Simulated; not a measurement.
Reaction (substitution at a C–Zn bond): `C[CH](S)[Zn][F]` + NH₃ → `CC(N)S` + `[F][ZnH]`

Calculated with an electronic-structure code (gas phase, PBE0-D4/def2-TZVP geometries, no zero-point term in ΔE). CCSD(T)/CBS adds triple-zeta CCSD(T) − MP2 to the extrapolated MP2 energy (def2 sets, frozen cores). This one scheme is used for every species. DFT in def2-TZVPP. B3LYP here is the variant with VWN-RPA as its local correlation; programs differ in this. Scalar relativity is left out up to krypton. One conformer a species, not always the lowest.

| level | ΔE (kJ/mol) | difference from CCSD(T)/CBS |
| --- | --- | --- |
| PBE-D4 | 37.6 | -2.6 |
| r2SCAN-D4 | 36.3 | -3.9 |
| PBE0-D4 | 33.8 | -6.4 |
| B3LYP-D4 | 33.5 | -6.7 |
| ωB97X-V | 28.2 | -12.0 |
| ωB97M-V | 30.7 | -9.5 |
| B2PLYP | 35.9 | -4.3 |
| PBE | 37.9 | -2.3 |
| r2SCAN | 36.4 | -3.8 |
| PBE0 | 33.8 | -6.4 |
| B3LYP | 33.7 | -6.5 |
| HF/def2-TZVPP | 17.1 | -23.1 |
| MP2/def2-TZVPP | 42.1 | 1.9 |
| SCS-MP2/def2-TZVPP | 36.5 | -3.7 |
| CCSD/def2-TZVPP | 32.2 | -8.0 |
| CCSD(T)/def2-TZVPP | 34.4 | -5.8 |
| HF/def2-QZVPP | 17.8 | -22.4 |
| MP2/def2-QZVPP | 45.6 | 5.4 |
| SCS-MP2/def2-QZVPP | 39.8 | -0.4 |
| HF/CBS(def2) | 17.9 | -22.3 |
| MP2/CBS(def2) | 47.8 | 7.6 |
| CCSD/CBS(def2) | 37.9 | -2.3 |
| CCSD(T)/CBS | 40.2 | 0 |

Largest T1 diagnostic among the species: 0.018.

From PBE to PBE0 (25 % exact exchange), in def2-TZVPP and without D4, ΔE moves by −4.1 kJ/mol. In def2-TZVPP, CCSD(T) changes the Hartree–Fock value by +17.3 kJ/mol (the triples alone add +2.2 kJ/mol) and MP2 changes it by +25.0 kJ/mol.

CCSD(T)/CBS has its own doubt, a few kJ/mol, so smaller differences from it don't rank the levels.

Wall times of runs on species here (3 to 11 atoms): B97M-V/def2-TZVPP single point (3 runs), 1.2 to 13 s each; r2SCAN-D4/def2-TZVPP single point (4 runs), 1.4 to 11 s each; PBE0-D4/def2-TZVP vibrational analysis (3 runs), 7.5 s to 3.2 min each; CCSD(T)/def2-TZVPP single point (2 runs), 1.6 s to 7.8 min each. They ran on 2 threads of AMD EPYC 7R13 or Arm Neoverse V1. The hosts were shared, and the program was a development build.
